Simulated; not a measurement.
Results of a calculation; reference values are marked as such.
Pu V, configuration [Rn] 5f3.75 7s0.25 (fractional occupations, a model configuration).

Code: a radial shooting solver on a logarithmic mesh with Libxc functionals. Model: scalar-relativistic Kohn-Sham, revPBE, spin-polarised, spherical densities, finite nucleus; open shells are filled with parallel spins first (spin-orbit coupling, left out, can overturn this in heavy ions); Fermi nuclear charge, rms radius 5.8948 fm.

Energy parts (hartree):
| part | energy |
|---|---|
| total | -29546.9137 |
| kinetic | 35016.6856 |
| electron-nucleus | -74893.1996 |
| Hartree | 10819.2114 |
| exchange-correlation | -489.6111 |

Orbitals (lengths in bohr, moments of r in powers of bohr; <r^-3> diverges for s and p1/2; r(max) is where P^2 peaks):
[
 {"orbital": "1s up", "occ.": "1", "eigenvalue (hartree)": "-4491.597", "<r^-3>": "-", "r(max)": "0.007817", "<1/r>": "127.4"},
 {"orbital": "1s down", "occ.": "1", "eigenvalue (hartree)": "-4491.597", "<r^-3>": "-", "r(max)": "0.007817", "<1/r>": "127.4"},
 {"orbital": "2s up", "occ.": "1", "eigenvalue (hartree)": "-848.2177", "<r^-3>": "-", "r(max)": "0.04673", "<1/r>": "30.06"},
 {"orbital": "2s down", "occ.": "1", "eigenvalue (hartree)": "-848.2173", "<r^-3>": "-", "r(max)": "0.04673", "<1/r>": "30.06"},
 {"orbital": "2p up", "occ.": "3", "eigenvalue (hartree)": "-700.1191", "<r^-3>": "52060", "r(max)": "0.04016", "<1/r>": "24.83"},
 {"orbital": "2p down", "occ.": "3", "eigenvalue (hartree)": "-700.1187", "<r^-3>": "52060", "r(max)": "0.04016", "<1/r>": "24.83"},
 {"orbital": "3s up", "occ.": "1", "eigenvalue (hartree)": "-216.9210", "<r^-3>": "-", "r(max)": "0.1324", "<1/r>": "11.06"},
 {"orbital": "3s down", "occ.": "1", "eigenvalue (hartree)": "-216.9049", "<r^-3>": "-", "r(max)": "0.1324", "<1/r>": "11.06"},
 {"orbital": "3p up", "occ.": "3", "eigenvalue (hartree)": "-176.0004", "<r^-3>": "12730", "r(max)": "0.1357", "<1/r>": "9.597"},
 {"orbital": "3p down", "occ.": "3", "eigenvalue (hartree)": "-175.9835", "<r^-3>": "12740", "r(max)": "0.1357", "<1/r>": "9.598"},
 {"orbital": "3d up", "occ.": "5", "eigenvalue (hartree)": "-141.5412", "<r^-3>": "1388", "r(max)": "0.1110", "<1/r>": "8.882"},
 {"orbital": "3d down", "occ.": "5", "eigenvalue (hartree)": "-141.5282", "<r^-3>": "1388", "r(max)": "0.1110", "<1/r>": "8.882"},
 {"orbital": "4s up", "occ.": "1", "eigenvalue (hartree)": "-57.19720", "<r^-3>": "-", "r(max)": "0.2945", "<1/r>": "4.837"},
 {"orbital": "4s down", "occ.": "1", "eigenvalue (hartree)": "-57.18690", "<r^-3>": "-", "r(max)": "0.2945", "<1/r>": "4.836"},
 {"orbital": "4p up", "occ.": "3", "eigenvalue (hartree)": "-43.83131", "<r^-3>": "3388", "r(max)": "0.3157", "<1/r>": "4.234"},
 {"orbital": "4p down", "occ.": "3", "eigenvalue (hartree)": "-43.82287", "<r^-3>": "3387", "r(max)": "0.3157", "<1/r>": "4.234"},
 {"orbital": "4d up", "occ.": "5", "eigenvalue (hartree)": "-30.74510", "<r^-3>": "338.0", "r(max)": "0.3185", "<1/r>": "3.825"},
 {"orbital": "4d down", "occ.": "5", "eigenvalue (hartree)": "-30.73577", "<r^-3>": "337.9", "r(max)": "0.3185", "<1/r>": "3.825"},
 {"orbital": "4f up", "occ.": "7", "eigenvalue (hartree)": "-17.02834", "<r^-3>": "76.27", "r(max)": "0.2755", "<1/r>": "3.484"},
 {"orbital": "4f down", "occ.": "7", "eigenvalue (hartree)": "-17.01305", "<r^-3>": "76.26", "r(max)": "0.2756", "<1/r>": "3.484"},
 {"orbital": "5s up", "occ.": "1", "eigenvalue (hartree)": "-14.09819", "<r^-3>": "-", "r(max)": "0.6088", "<1/r>": "2.196"},
 {"orbital": "5s down", "occ.": "1", "eigenvalue (hartree)": "-14.04609", "<r^-3>": "-", "r(max)": "0.6082", "<1/r>": "2.201"},
 {"orbital": "5p up", "occ.": "3", "eigenvalue (hartree)": "-9.92108", "<r^-3>": "821.2", "r(max)": "0.6771", "<1/r>": "1.891"},
 {"orbital": "5p down", "occ.": "3", "eigenvalue (hartree)": "-9.85178", "<r^-3>": "827.1", "r(max)": "0.6761", "<1/r>": "1.897"},
 {"orbital": "5d up", "occ.": "5", "eigenvalue (hartree)": "-5.60749", "<r^-3>": "67.80", "r(max)": "0.7617", "<1/r>": "1.580"},
 {"orbital": "5d down", "occ.": "5", "eigenvalue (hartree)": "-5.52140", "<r^-3>": "68.43", "r(max)": "0.7597", "<1/r>": "1.585"},
 {"orbital": "6s up", "occ.": "1", "eigenvalue (hartree)": "-3.37576", "<r^-3>": "-", "r(max)": "1.275", "<1/r>": "0.9646"},
 {"orbital": "6s down", "occ.": "1", "eigenvalue (hartree)": "-3.29078", "<r^-3>": "-", "r(max)": "1.279", "<1/r>": "0.9572"},
 {"orbital": "6p up", "occ.": "3", "eigenvalue (hartree)": "-2.30454", "<r^-3>": "151.3", "r(max)": "1.504", "<1/r>": "0.7871"},
 {"orbital": "6p down", "occ.": "3", "eigenvalue (hartree)": "-2.23964", "<r^-3>": "146.2", "r(max)": "1.513", "<1/r>": "0.7776"},
 {"orbital": "5f up", "occ.": "3.75", "eigenvalue (hartree)": "-1.67885", "<r^-3>": "7.950", "r(max)": "0.9635", "<1/r>": "1.079"},
 {"orbital": "5f down", "occ.": "0", "eigenvalue (hartree)": "-1.58897", "<r^-3>": "7.869", "r(max)": "0.9613", "<1/r>": "1.071"},
 {"orbital": "7s up", "occ.": "0.25", "eigenvalue (hartree)": "-1.18173", "<r^-3>": "-", "r(max)": "2.767", "<1/r>": "0.4351"},
 {"orbital": "7s down", "occ.": "0", "eigenvalue (hartree)": "-1.15560", "<r^-3>": "-", "r(max)": "2.805", "<1/r>": "0.4321"}
]

The highest occupied level is 7s up at -32.157 eV. The configuration is held as typed, so some empty levels lie below it. The electron density at the nucleus is 8.032e+06 e/bohr^3 (large components only). Spin moment in Bohr magnetons: 4. Summed over all electrons, <r^2> = 48.40 bohr^2, which gives a Langevin (diamagnetic) susceptibility term of -38.3 x 10^-6 cm^3/mol. The spin density at the nucleus is 89.9 e/bohr^3 (1s 0.3, 2s -1.2, 3s -11.3, 4s 11.1, 5s -45.9, 6s 36.8, 7s 100.1). The density falls to 0.001 e/bohr^3 at r = 3.54 bohr.

Time and hardware: the calculation behind this took 0.43 s of wall time on one thread (processor not recorded).
